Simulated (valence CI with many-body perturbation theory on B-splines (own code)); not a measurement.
**Forbidden lines of Cf XXV**

Calculated by configuration interaction combined with many-body perturbation theory (CI+MBPT): six valence electrons over a frozen Dirac-Fock core [Xe] 4f14, a basis of 7 s, 7 p, 8 d, 6 f, 4 g, 1 h functions for each j, with the one-electron correlation potential Σ1, the two-electron term Σ2, the three-electron term Σ3, Breit, model QED; selected CI, second order for the rest, scaled by the run's own slope (own B-spline code, finite nucleus).

No measured spectrum was set against this ion. As an estimate, terms of the open shell hold to 2 to 4 % of their energy, and close levels can change places. Not all symmetries were solved, so the list stops early. Among the levels kept, up to 570 cm⁻¹ of a level comes from second order outside the variational space, and about a tenth of that is noise between levels of different J, which matters for small intervals. Only levels of the ground parity were solved; by the run's estimate the other parity begins above the list, which can be wrong where configurations are misplaced.

Lines 1 to 5 of 5 in falling wavelength, among levels below 14.743 eV, chosen from the decays that carry over 1 % of a level's rate. Wavelengths and rates use the calculated energies, so an error of 2000 cm⁻¹ moves a line at 7176 Å by 14 % and its rate by three times that or more. Electric multipoles are in the length gauge, E1 and E2 with the static RPA response of the core. S is in atomic units (e²a₀⁴ for E2 and M2, e²a₀⁶ for E3), for M1 in squared Bohr magnetons. Weak lines are less certain than strong ones. Lines between different terms over intervals too small for the method are left out, as are lines whose strength nearly cancels.

Levels are named by their leading jj configuration (3d3/2^4 stands for four electrons in 3d with j = 3/2), which in mixed levels can hold well under half, so a name can repeat and another be missing.

```tsv
λ vac (Å)	Upper	Lower	Type	A (s⁻¹)	S (a.u.)
7176	(5d3/2^4 5d5/2^2) J=2	(5d3/2^4 5d5/2^2) J=4	E2	2.54e-03	2.16e-01
2928	(5d3/2^4 5d5/2^2) J=0	(5d3/2^4 5d5/2^2) J=2	E2	8.23e-01	1.58e-01
1044	(5d3/2^3 5d5/2^3) J=3	(5d3/2^4 5d5/2^2) J=2	M1	8.70e+03	2.57e+00
911.5	(5d3/2^3 5d5/2^3) J=3	(5d3/2^4 5d5/2^2) J=4	M1	2.60e+04	5.11e+00
878.1	(5d3/2^3 5d5/2^3) J=4	(5d3/2^4 5d5/2^2) J=4	M1	3.26e+04	7.37e+00
```

The run behind this took 38 min on one thread of Intel Xeon at 2.3 GHz. The host was shared with other jobs, which can slow a run.
